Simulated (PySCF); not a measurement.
Intended: C3H10Si, triplet, at the geometry of the source list (a higher spin typed on purpose: for a closed-shell molecule this is an excited state), HF/6-31G run with PySCF.

Here is a job for PySCF.
```python
from pyscf import gto, scf

mol = gto.Mole()
mol.atom = '''
    Si    0.06090000    0.22490000    0.46560000
    C    -0.93200000    1.38420000   -0.67160000
    C     1.76960000   -0.11080000   -0.30300000
    C    -0.87690000   -1.41820000    0.67490000
    H     0.23360000    0.86220000    1.78490000
    H    -1.08030000    0.94810000   -1.65580000
    H    -1.91320000    1.59710000   -0.25810000
    H    -0.42270000    2.33340000   -0.80880000
    H     2.36230000   -0.76890000    0.32530000
    H     1.68360000   -0.58130000   -1.27870000
    H     2.33130000    0.80940000   -0.43310000
    H    -1.02380000   -1.91880000   -0.27830000
    H    -1.85700000   -1.25970000    1.11460000
    H    -0.33550000   -2.10170000    1.32220000
'''
mol.basis = '6-31g'
mol.verbose = 4
mol.build()

mf = scf.UHF(mol)
mf.kernel()
mf.analyze()
```

Output, abridged:

```
PySCF version 2.14.0

[INPUT] verbose = 4
[INPUT] num. atoms = 14
[INPUT] num. electrons = 42
[INPUT] charge = 0
[INPUT] spin (= nelec alpha-beta = 2S) = 0
[INPUT] symmetry False subgroup None
[INPUT] Mole.unit = angstrom
[INPUT] Symbol           X                Y                Z      unit          X                Y                Z       unit  Magmom
[...]
nuclear repulsion = 173.75859716049
number of shells = 42
number of NR pGTOs = 152
number of NR cGTOs = 60
basis = 6-31g
ecp = {}

******** <class 'pyscf.scf.uhf.UHF'> ********
method = UHF
initial guess = minao
damping factor = 0
level_shift factor = 0
DIIS = <class 'pyscf.scf.diis.CDIIS'>
diis_start_cycle = 1
diis_space = 8
diis_damp = 0
SCF conv_tol = 1e-09
SCF conv_tol_grad = None
SCF max_cycles = 50
direct_scf = True
direct_scf_tol = 1e-13
number electrons alpha = 21  beta = 21
Set gradient conv threshold to 3.16228e-05
init E= -408.19773593825
cycle= 1 E= -408.253986715383  delta_E= -0.0563  |g|= 0.182  |ddm|=    2
cycle= 2 E= -408.278248366606  delta_E= -0.0243  |g|= 0.0429  |ddm|= 0.272
cycle= 3 E= -408.279837360967  delta_E= -0.00159  |g|= 0.0164  |ddm|= 0.0861
cycle= 4 E= -408.279999000199  delta_E= -0.000162  |g|= 0.0018  |ddm|= 0.021
cycle= 5 E= -408.280003232206  delta_E= -4.23e-06  |g|= 0.000829  |ddm|= 0.00431
cycle= 6 E= -408.280004522379  delta_E= -1.29e-06  |g|= 0.000468  |ddm|= 0.00195
cycle= 7 E= -408.280005128346  delta_E= -6.06e-07  |g|= 0.000113  |ddm|= 0.00204
cycle= 8 E= -408.280005161546  delta_E= -3.32e-08  |g|= 3.75e-05  |ddm|= 0.000475
cycle= 9 E= -408.280005164928  delta_E= -3.38e-09  |g|= 1.03e-05  |ddm|= 0.000134
cycle= 10 E= -408.2800051652  delta_E= -2.72e-10  |g|= 3.25e-06  |ddm|= 4.03e-05
Extra cycle  E= -408.280005165217  delta_E= -1.71e-11  |g|= 1.93e-06  |ddm|= 6.46e-06
converged SCF energy = -408.280005165217  <S^2> = 6.2797767e-11  2S+1 = 1
**** SCF Summaries ****
Total Energy =                        -408.280005165217176
Nuclear Repulsion Energy =             173.758597160490041
One-electron Energy =                 -905.505663797879947
Two-electron Energy =                  323.467061472172702
Two-electron Coulomb Energy =          362.938965210114930
DFT Exchange-Correlation Energy =      -39.471903737942228
**** MO energy ****
                             alpha | beta                alpha | beta
[...]
To work with the spin densities directly, `use mulliken_meta_spin()` only printing them here.

[...]
spin_pop of  3 C 2pz      -0.00000
spin_pop of  3 C 3px      -0.00000
spin_pop of  3 C 3py      -0.00000
spin_pop of  3 C 3pz      -0.00000
spin_pop of  4 H 1s       -0.00000
spin_pop of  4 H 2s       -0.00000
spin_pop of  5 H 1s        0.00000
spin_pop of  5 H 2s       -0.00000
spin_pop of  6 H 1s        0.00000
spin_pop of  6 H 2s       -0.00000
spin_pop of  7 H 1s        0.00000
spin_pop of  7 H 2s       -0.00000
spin_pop of  8 H 1s        0.00000
spin_pop of  8 H 2s       -0.00000
spin_pop of  9 H 1s        0.00000
spin_pop of  9 H 2s       -0.00000
spin_pop of  10 H 1s        0.00000
spin_pop of  10 H 2s       -0.00000
spin_pop of  11 H 1s        0.00000
spin_pop of  11 H 2s       -0.00000
spin_pop of  12 H 1s        0.00000
spin_pop of  12 H 2s       -0.00000
spin_pop of  13 H 1s        0.00000
spin_pop of  13 H 2s       -0.00000
 ** Mulliken Spin Density (per atom)  **
spin density of  0 Si =     -0.00001
spin density of  1 C =      0.00000
spin density of  2 C =      0.00000
spin density of  3 C =      0.00000
spin density of  4 H =     -0.00000
spin density of  5 H =      0.00000
spin density of  6 H =      0.00000
spin density of  7 H =     -0.00000
spin density of  8 H =     -0.00000
spin density of  9 H =      0.00000
spin density of  10 H =     -0.00000
spin density of  11 H =      0.00000
spin density of  12 H =     -0.00000
spin density of  13 H =     -0.00000
 ** Mulliken pop alpha/beta on meta-lowdin orthogonal AOs **
 ** Mulliken pop       alpha | beta **
In total            21.00000 | 21.00000
 ** Mulliken atomic charges   ( Nelec_alpha | Nelec_beta ) **
charge of  0Si =      0.82623  (     6.58688      6.58689 )
charge of  1C =     -0.55962  (     3.27981      3.27981 )
charge of  2C =     -0.55961  (     3.27981      3.27980 )
charge of  3C =     -0.55961  (     3.27981      3.27980 )
charge of  4H =     -0.12977  (     0.56488      0.56488 )
charge of  5H =      0.10811  (     0.44595      0.44594 )
charge of  6H =      0.10968  (     0.44516      0.44516 )
charge of  7H =      0.10967  (     0.44517      0.44517 )
charge of  8H =      0.10967  (     0.44516      0.44516 )
charge of  9H =      0.10812  (     0.44594      0.44594 )
charge of  10H =      0.10967  (     0.44517      0.44517 )
charge of  11H =      0.10812  (     0.44594      0.44594 )
charge of  12H =      0.10968  (     0.44516      0.44516 )
charge of  13H =      0.10966  (     0.44517      0.44517 )
Dipole moment(X, Y, Z, Debye): -0.04679, -0.17213, -0.35631
```

### Question
Diagnose this run.

### Answer
spin was left out for an open shell. The run ends without an error, but with the wrong result: -408.28001 Eh against -407.94011 Eh for the correct input (-213.3 kcal/mol). Signs: electrons (alpha, beta) 21, 21 in place of 22, 20; <S^2> 0.00 in place of 2.01. Mend: spin=2.
```diff
 mol.basis = '6-31g'
+mol.spin = 2
 mol.build()
```
